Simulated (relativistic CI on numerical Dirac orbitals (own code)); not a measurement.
# One change at a time: Fm XLV

Base calculation: Dirac-Coulomb-Breit CI, separate exchange-only KLI orbitals for each configuration, QED by a radiative potential, unscaled Slater integrals.

Configuration list (outside the closed core [Ar] 3d10): 4s2 4p6 4d10 4f10, 4s2 4p6 4d9 4f11, 4s2 4p6 4d10 4f9 5s, 4s2 4p6 4d8 4f12, 4s2 4p6 4d10 4f8 5s2, 4s2 4p5 4d10 4f11, 4s2 4p4 4d10 4f12, 4s 4p6 4d10 4f11, 4s2 4p5 4d9 4f12, 4p6 4d10 4f12, 4s 4p6 4d9 4f12. Levels of other configurations are missing.

Variants: (1) configuration mixing switched off; (2) non-relativistic limit. Shifts of the energy above 4s2 4p6 4d10 4f10 5I_8, in cm⁻¹, for the lowest level and the first level of each name with at least 55 % of one term (blank where a level changes its place among those of its configuration and J or its character, or is not in the variant):

```tsv
Level	Base	Δ(1)	Δ(2)
4s2 4p6 4d10 4f10 5I_8	0	0	0
4s2 4p6 4d10 4f10 5I_7	150529	-154	-150529
4s2 4p6 4d10 4f10 3L_9	218896	-1396	-126109
4s2 4p6 4d10 4f10 3M_10	246172	-2365	-134603
4s2 4p6 4d10 4f10 3F_2	313244	+7376	
4s2 4p6 4d10 4f10 5I_6	326997	+1332	
4s2 4p6 4d10 4f10 5F_2	368763	+4188	
4s2 4p6 4d10 4f10 3M_9	395657	-2036	-284088
```

At this charge energies of transitions that change n are usually good to better than 1 %, and those within a shell (Δn = 0) to a few per cent.

Ionisation energy from the two ground configurations alone: base 2214.19 eV. The NIST ASD value (theoretical) is 2120 eV. The gap of more than 2 % comes from missing correlation, or from a tabulated value that is itself an estimate.

LS names give the leading component of a level, which can be under half, so a name can repeat, a term be missing and a line seem to break the LS rules.

Run times: 3 timed runs behind this needed 1.7 to 2.5 s of wall time each, on one thread (processor not recorded).
